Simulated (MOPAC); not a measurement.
Acid–base and redox partners of CC=C. Isolated molecules, 0 K electronic values unless said otherwise. One relaxed conformer stands for each flexible species; it need not be the lowest. Strings in code marks are SMILES.

Quantity: electronic energy of isomers of C3H5, doublet states, relative to `[CH2]C=C` (H–C–C–C torsion 0°), in eV. Semi-empirical values (MOPAC) are differences of heats of formation.

Species formed or compared: `C=[C]C` (neutral, multiplicity 2), with this geometry (Å):

```xyz
8

C      1.4303    -0.1486    -0.2535
C      0.2243     0.3275    -0.3982
C     -1.1212     0.1694     0.1443
H      2.2689     0.2021    -0.8479
H      1.6486    -0.9296     0.4807
H     -1.1412    -0.6008     0.9287
H     -1.4839     1.1043     0.5803
H     -1.8297    -0.1246    -0.6350
```

Question: What is the computed electronic energy of isomers of C3H5, doublet states, relative to `[CH2]C=C` (H–C–C–C torsion 0°) (PM7 // PBE0-D4/def2-TZVP (MOPAC))?

Answer: 0.71 eV.
